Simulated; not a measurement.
Q: Species: Rf I. Configuration: [Rn] 5f14 6d2 7s2. Method: scalar-relativistic Kohn-Sham, BLYP, spin-polarised, spherical densities, finite nucleus; open shells are filled with parallel spins first (spin-orbit coupling, left out, can overturn this in heavy ions); Fermi nuclear charge, rms radius 5.95 fm (estimated from 0.836 A^(1/3) + 0.57 fm); computed with a radial shooting solver on a logarithmic mesh with Libxc functionals. Some entries of the table are withheld. Estimate them.

| orbital | occ. | eigenvalue (eV) | <1/r> (bohr^-1) |
|---|---|---|---|
| 1s down | 1 | -157656.7 | 156.3 |
| 1s up | 1 | -157656.7 | 156.3 |
| 2s up | 1 | -30981.46 | 36.93 |
| 2s down | 1 | -30981.43 | 36.93 |
| 2p up | 3 | -24414.44 | 28.36 |
| 2p down | 3 | -24414.42 | 28.36 |
| 3s up | 1 | -8118.243 | 13.40 |
| 3s down | 1 | -8118.239 | 13.40 |
| 3p up | 3 | -6343.562 | 11.05 |
| 3p down | 3 | -6343.558 | 11.05 |
| 3d up | 5 | -5089.542 | 10.07 |
| 3d down | 5 | -5089.529 | 10.07 |
| 4s up | 1 | -2211.676 | 5.875 |
| 4s down | 1 | -2211.659 | 5.875 |
| 4p up | 3 | -1635.242 | 4.963 |
| 4p down | 3 | -1635.226 | 4.963 |
| 4d up | 5 | -1157.325 | 4.466 |
| 4d down | 5 | -1157.306 | 4.466 |
| 4f up | 7 | -686.6599 | 4.123 |
| 4f down | 7 | -686.6431 | 4.123 |
| 5s up | 1 | -523.3892 | 2.745 |
| 5s down | 1 | -523.3476 | 2.745 |
| 5p up | 3 | -336.0772 | 2.303 |
| 5p down | 3 | -336.0443 | 2.303 |
| 5d up | 5 | -169.0578 | 1.943 |
| 5d down | 5 | -169.0268 | 1.943 |
| 6s up | 1 | -76.9082 | 1.170 |
| 6s down | 1 | -76.6409 | 1.173 |
| 6p up | 3 | -33.3530 | 0.8846 |
| 6p down | 3 | -32.7921 | 0.8891 |
| 5f up | 7 | (1) | 1.404 |
| 5f down | 7 | (2) | 1.408 |
| 7s up | 1 | -5.9774 | 0.3857 |
| 7s down | 1 | -5.2748 | 0.3765 |
| 6d up | 2 | -2.2964 | (3) |
| 6d down | 0 | -1.5521 | (4) |
| 7p up | 0 | (5) | 0.2296 |

A: 
(1) 5f up eigenvalue (eV): -17.1433
(2) 5f down eigenvalue (eV): -16.9897
(3) 6d up <1/r> (bohr^-1): 0.4704
(4) 6d down <1/r> (bohr^-1): 0.4547
(5) 7p up eigenvalue (eV): -1.1903

Run time: the run behind this took 0.45 s (wall time) on one thread (processor not recorded).
